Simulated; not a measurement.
Values are calculated unless marked as measured or tabulated.
Species: Nd. Configuration: [Xe] 4f4 6s2.

Level of theory: scalar-relativistic Kohn-Sham, RPBE, spin-polarised, spherical densities, point nucleus; open shells are filled with parallel spins first (spin-orbit coupling, left out, can overturn this in heavy ions) (a radial shooting solver on a logarithmic mesh with Libxc functionals).

Energy parts (eV):
| part | energy |
|---|---|
| total | -261895.03 |
| kinetic | 278758.39 |
| electron-nucleus | -636102.13 |
| Hartree | 101507.11 |
| exchange-correlation | -6058.41 |

Orbitals (lengths in bohr, moments of r in powers of bohr):
orbital  occ.  eigenvalue (eV)      <r>
1s up       1        -43405.15  0.02363
1s down     1        -43405.15  0.02363
2s up       1        -7020.026   0.1010
2s down     1        -7020.020   0.1010
2p up       3        -6274.504  0.08880
2p down     3        -6274.501  0.08880
3s up       1        -1523.068   0.2663
3s down     1        -1522.020   0.2662
3p up       3        -1288.015   0.2645
3p down     3        -1286.970   0.2644
3d up       5        -962.1967   0.2418
3d down     5        -961.3934   0.2416
4s up       1        -303.7761   0.6075
4s down     1        -300.9166   0.6072
4p up       3        -226.8493   0.6434
4p down     3        -223.9610   0.6430
4d up       5        -117.5656   0.7074
4d down     5        -114.6304   0.7073
5s up       1         -41.1471    1.468
5s down     1         -39.2474    1.485
5p up       3         -22.6184    1.717
5p down     3         -21.1837    1.746
6s up       1          -3.5150    4.440
6s down     1          -3.3347    4.560
4f up       4          -2.5532    1.100
5d up       0          -2.0431    3.247
5d down     0          -1.5903    3.558
6p up       0          -1.2696    6.203
6p down     0          -1.2105    6.370
4f down     0          -0.0418    1.280

The highest occupied level is 4f up at -2.553 eV. Spin moment in Bohr magnetons: 4. The density falls to 0.001 e/bohr^3 at r = 5.37 bohr.

The calculation behind this took 0.4 s (wall time) on one thread (processor not recorded).
